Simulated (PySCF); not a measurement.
Species: C4H12N2Si.
Structure used (GFN2-xTB), in Å, numbered top down from 1:
```
atom  x, y, z in Å
C1    -2.192    1.153   -0.745
C2    -1.122    0.354   -0.006
C3    -1.756   -0.789    0.793
C4    -0.127   -0.214   -0.989
N5     1.114   -0.419   -0.847
N6     1.779   -0.139    0.287
Si7    3.499   -0.352    0.348
H8    -2.742    0.509   -1.428
H9    -2.898    1.587   -0.039
H10   -1.740    1.958   -1.320
H11   -0.607    1.028    0.691
H12   -2.453   -0.398    1.532
H13   -2.299   -1.455    0.125
H14   -0.994   -1.370    1.308
H15   -0.519   -0.513   -1.952
H16    1.248    0.264    1.055
H17    3.821   -1.758    0.113
H18    4.157    0.496   -0.647
H19    3.821    0.068    1.713
```

A PySCF run (density fitting, gas phase, GFN2-xTB geometry) gave HOMO -5.25 eV, LUMO -0.44 eV, dipole 2.01 D.

Question: Which of these levels was it?
A. PBE0/pcSseg-1
B. PBE0/def2-SVPD
C. KT3/pcSseg-0
D. mPW1PW91/def2-SVPD
E. OLYP/cc-pVDZ

Answer: C. It is KT3/pcSseg-0. All candidates on this geometry:

| level and settings | kind | basis functions | SCF cycles | E (Eh) | HOMO (eV) | LUMO (eV) | dipole (D) |
| --- | --- | --- | --- | --- | --- | --- | --- |
| OLYP/cc-pVDZ, start guess vsap | GGA | 162 | 19 | -558.5030 | -4.88 | -0.19 | 1.88 |
| KT3/pcSseg-0, fitting basis def2-universal-jkfit | GGA | 91 | 10 | -564.1178 | -5.25 | -0.44 | 2.01 |
| PBE0/def2-SVPD | global hybrid | 240 | 14 | -557.9014 | -6.44 | 0.15 | 2.17 |
| mPW1PW91/def2-SVPD, level shift 0.1 Eh | global hybrid | 240 | 10 | -558.2930 | -6.46 | 0.15 | 2.17 |
| PBE0/pcSseg-1 | global hybrid | 186 | 14 | -558.1254 | -6.41 | 0.36 | 2.12 |

The nearest other candidate, by the summed differences of HOMO and LUMO, is OLYP/cc-pVDZ: its HOMO differs by +0.37 eV and its LUMO by +0.25 eV. Cycle counts include a coarse-grid stage where the run had one. KT3 was designed for NMR shieldings or shifts; total energies of different functionals aren't comparable.

Wall times with 19 atoms in the input: KT3/pcSseg-0 indirect spin-spin coupling, 13 s; TDDFT mPW1PW91/def2-SVPD, 29 s; PBE0/pcSseg-1 NMR shielding, 33 s; TDDFT PBE0/def2-SVPD, 46 s; OLYP/cc-pVDZ NMR shielding, 48 s. They ran on one thread of Arm Neoverse V1 or Arm Neoverse V2. This isn't a like-for-like benchmark. The hosts were shared, so the times are rough.
